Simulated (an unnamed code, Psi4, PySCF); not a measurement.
System: C2H2Cl2, net charge 0, singlet state. SMILES: Cl/C=C\Cl
Geometry: optimised at B3LYP-D3(BJ)/def2-TZVP (unnamed code).

HF/6-31G* beside other levels, property by property. Terms: each state is the SCF solution reached for its charge and spin; valence correlation only; UHF or UKS for open shells; atomisation electronic, to ground-state atoms; six Cartesian d functions in 6-31G* and its kin unless marked 5d; dispersion terms only where a functional's name holds one; spin-orbit terms left out; non-relativistic. CBS marks a two-point X^-3 extrapolation of the correlation energy; Hartree-Fock from the larger set. The bracket is a focal-point correction in the basis named. First-principles rows: single points at B3LYP-D3(BJ) geometries (unnamed code), with unscaled harmonic terms from B3LYP/6-31G* at its own minima, enthalpies of formation by atomisation with measured atoms. Levels can end on unlike triplets.

Measured values: CRC Handbook, as tabulated in the package chemicals; they hold spin-orbit and core effects, anharmonicity. Coupled cluster (unnamed code) is a level with limits of its own, used here on species with T1 under 0.025 (0.045 for open shells) and stable references: (a) RI-MP2/CBS(aug-cc-pV(T+d)Z,aug-cc-pV(Q+d)Z)+[CCSD(T)-MP2]/aug-cc-pV(T+d)Z; (b) CCSD(T)/CBS(cc-pV(T+d)Z,cc-pV(Q+d)Z).

| property | HF/6-31G* (unnamed code) | B3LYP/6-31G* (unnamed code) | M06-2X/6-31G* (5d) (PySCF) | wB97X-D/6-31G* (Psi4) | to compare with |
|---|---|---|---|---|---|
| vertical triplet-singlet gap, E(triplet) - E(singlet) (eV) | 3.35 | 4.13 | 4.39 | 4.17 | 4.29 coupled cluster (a) |
| atomisation energy (kcal/mol) | 361.2 | 510.0 | 519.7 | 515.9 | 520.2 coupled cluster (b) |
| enthalpy of formation at 298 K (kcal/mol) | 159.3 | 10.5 | 0.8 | 4.6 | 1.1 measured |
| vertical ionisation energy to the doublet (eV) | 9.02 | 9.52 | 9.83 | 9.68 | 9.98 coupled cluster (a) |

As the rows show:
- vertical triplet-singlet gap, E(triplet) - E(singlet): HF/6-31G* lies 0.94 eV below coupled cluster.
- atomisation energy: HF/6-31G* lies 159.0 kcal/mol below coupled cluster.
- enthalpy of formation at 298 K: HF/6-31G* lies 158.2 kcal/mol above the measured value.
- vertical ionisation energy to the doublet: HF/6-31G* lies 0.96 eV below coupled cluster.

The properties are those with a value to compare with, at most eight drawn at random. No case is left out for the size of its miss. Left out are saddle points of the reference geometry, anions that the best level run finds unbound, excited spin states, species near biochemistry, cases with under five habitual levels, runs that failed or whose electronic state is in doubt, and table entries that another table contradicts.
